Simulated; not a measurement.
Values are calculated unless marked as measured or tabulated.
Question: Coulomb parameter of the 4d shell of the molybdenum ion Mo+ in the model configuration [Kr] 4d4 5s1, as a second difference U = [E(n + 0.25) + E(n - 0.25) - 2 E(n)] / (0.25)^2 with all orbitals relaxed. "Bare": the charge of the atom changes with n. "Screened": the 5s shell takes up the change at fixed total charge, which measures U(4d,4d) + U(5s,5s) - 2 U(4d,5s). Level of theory: scalar-relativistic Kohn-Sham, r2SCAN, spin-unpolarised, spherical densities, finite nucleus; meta-GGA in the generalised Kohn-Sham scheme; Fermi nuclear charge, rms radius 4.4091 fm (a radial shooting solver on a logarithmic mesh with Libxc functionals). Estimate both.

Answer: U(bare) = 10.102 eV, U(screened by 5s) = 0.982 eV, against the Slater integral F0(4d,4d) = 13.865 eV with frozen orbitals.

Timing: 5 timed runs behind this took 0.09 s of wall time each, on one thread (processor not recorded).
